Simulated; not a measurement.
Basis-set series for `[CH3][Al]([SiH3])[Cl]`. Total charge 0; spin multiplicity 1. The structure was optimised at the PBE0-D4/def2-TZVP level.

```
functional       basis  functions  energy (Eh)  HOMO (eV)  LUMO (eV)
   PBE0-D4    def2-SVP         98  -1033.13233      -7.53      -1.52
   PBE0-D4  def2-QZVPP        447  -1033.55526      -7.56      -1.62
   ωB97M-V    def2-SVP         98  -1033.46682      -9.51       0.22
   ωB97M-V  def2-QZVPP        447  -1033.89065      -9.57      -0.01
```

Task: Give the rows for def2-TZVPP. (Estimate.)

Result: Computed: 
```tsv
functional	basis	functions	energy (Eh)	HOMO (eV)	LUMO (eV)
PBE0-D4	def2-TZVPP	241	-1033.52219	-7.55	-1.59
ωB97M-V	def2-TZVPP	241	-1033.85893	-9.56	0.08
```

Positive LUMOs are unbound and depend on the basis.

Wall-clock times of runs on this molecule (10 atoms): PBE0-D4/def2-SVP single point, 0.65 s; PBE0-D4/def2-TZVP vibrational analysis, 76 s. They ran on 2 threads (processor not recorded). The program was a development build.
